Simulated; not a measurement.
Results of a calculation; reference values are marked as such.
Excited configurations of the hassium ion Hs+: one electron is placed in a higher orbital outside [Rn] 5f14 6d5 7s1. The ground configuration is [Rn] 5f14 6d5 7s2. Code: a radial shooting solver on a logarithmic mesh with Libxc functionals. Model: Dirac Kohn-Sham, PBE, spin-unpolarised, spherical densities, finite nucleus; open shells are shared between the two j in proportion to 2j + 1; Fermi nuclear charge, rms radius 5.97 fm (estimated from 0.836 A^(1/3) + 0.57 fm). Excitation = E - E(ground); binding = E(ion) - E, where the ion is the core of charge +2; n* = 2/sqrt(2 binding) in atomic units, and the quantum defect is n - n*.

| outer orbital | excitation (eV) | binding (eV) | n* | quantum defect |
|---|---|---|---|---|
| 6f | 16.022 | 3.669 | 3.851 | 2.149 |
| 7p | 8.258 | 11.433 | 2.182 | 4.818 |
| 7d | 14.261 | 5.430 | 3.166 | 3.834 |
| 7f | 17.148 | 2.543 | 4.627 | 2.373 |

The Delta-SCF ionisation energy is 19.691 eV (NIST Atomic Spectra Database: 18.2 eV, semi-empirical). Self-interaction in the functional shifts the binding energies and quantum defects, so they are the method's values and not measured ones. Spin polarisation and multiplet splitting are left out, so open shells lie too high by an amount that depends on their filling. Sharing an open shell by 2j + 1 raises it above the true ground level by a part of the spin-orbit splitting, which enters the differences from NIST.

Beside tabulated values, note that spin-unpolarised runs miss the spin-polarisation part of the exchange energy of open shells.

Time and hardware: 6 timed runs behind this needed 0.19 to 0.23 s of wall time each (median 0.21 s), on one thread (processor not recorded).
